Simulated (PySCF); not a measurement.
# Distorted geometries of La(P5)(CH3)2

La(P5)(CH3)2 (singlet). PySCF 2.14.0, RKS BP86, La lcecp-1-SVP with ECP46, P def2-SVP, C def2-SVP, H def2-SVP; non-relativistic Hamiltonian with scalar-relativistic core potentials where named; density fitting; no spin-orbit coupling. Relaxed geometry:

```xyz
14

La    0.0000   -0.9250   -1.3156
P     0.0000    1.7517    0.6052
P    -1.7491    0.5735    0.9890
P    -1.0776   -1.3725    1.6205
P     1.0776   -1.3725    1.6205
P     1.7491    0.5735    0.9890
C     2.0038    0.0053   -2.4603
H     1.8171    1.0529   -2.7941
H     3.0257   -0.0342   -2.0297
H     1.9971   -0.6383   -3.3828
C    -2.0038    0.0053   -2.4603
H    -1.9971   -0.6383   -3.3828
H    -3.0257   -0.0342   -2.0297
H    -1.8171    1.0529   -2.7941
```

Q: Order these distorted geometries by energy above the relaxed one, lowest first.
A.
```xyz
14

La    0.0168   -0.9307   -1.3934
P    -0.0168    1.7690    0.5818
P    -1.7681    0.6246    1.0520
P    -1.0765   -1.3511    1.6317
P     1.0234   -1.4685    1.6656
P     1.8024    0.6225    0.9831
C     2.0099   -0.0449   -2.4979
H     1.8353    1.0572   -2.7461
H     3.1445    0.0194   -2.0966
H     1.8752   -0.6233   -3.3378
C    -2.0808    0.0045   -2.5216
H    -1.9805   -0.7143   -3.4502
H    -2.9960   -0.0716   -1.9420
H    -1.7889    1.1071   -2.7540
```
B.
```xyz
14

La   -0.1126   -0.9923   -1.1979
P     0.1342    1.7081    0.4760
P    -1.7721    0.6278    0.9950
P    -1.1294   -1.4161    1.6807
P     1.0029   -1.3871    1.5526
P     1.6425    0.4802    0.9549
C     2.2017    0.1361   -2.4007
H     1.7878    1.2276   -2.8830
H     3.0897   -0.0886   -1.9668
H     1.8358   -0.7359   -3.3998
C    -2.0381   -0.0719   -2.4486
H    -2.0637   -0.6472   -3.4686
H    -2.9114    0.1519   -2.0100
H    -1.6672    1.0074   -2.7091
```
C.
```xyz
14

La    0.2518   -0.8494   -1.2330
P    -0.0340    1.8254    0.6612
P    -1.9238    0.6522    0.7860
P    -0.8102   -1.3218    1.5451
P     1.2895   -1.2770    1.3427
P     1.7700    0.4997    1.1186
C     2.0223    0.0766   -2.3179
H     1.6168    0.9351   -2.8026
H     3.0943   -0.0170   -1.9341
H     1.9742   -0.7609   -3.2714
C    -2.0615   -0.2427   -2.4343
H    -2.2599   -0.7001   -3.1210
H    -3.0926    0.0772   -2.3420
H    -1.8369    1.1027   -2.8227
```

A: A (0.80 eV), B (2.40 eV), C (5.93 eV).

Q: Which forces (eV/Å) act in the one that lies 0.80 eV up?

A: 
```
La  -0.51  0.28  0.82
P    0.65 -0.37  0.22
P    0.26 -0.30 -0.25
P   -0.55  0.04 -0.03
P    0.82  1.33 -0.63
P   -1.15 -0.92  0.10
C    2.41  3.39  3.76
H   -0.20 -0.77 -0.06
H   -2.13 -0.64 -0.89
H    0.02 -1.93 -3.10
C    2.29  0.18 -0.90
H   -0.51  1.16  1.04
H   -0.76 -0.07 -0.03
H   -0.62 -1.38 -0.05
```
Forces carry noise of the integration grid, about 0.01 to 0.03 eV/Å.

Time and hardware: 4 timed runs behind this (inputs of 14 atoms) needed 8.6 s to 5.5 min of wall time each, on 4 threads of AMD EPYC 9R45 (Zen 5). The hosts were shared, so the times are rough.
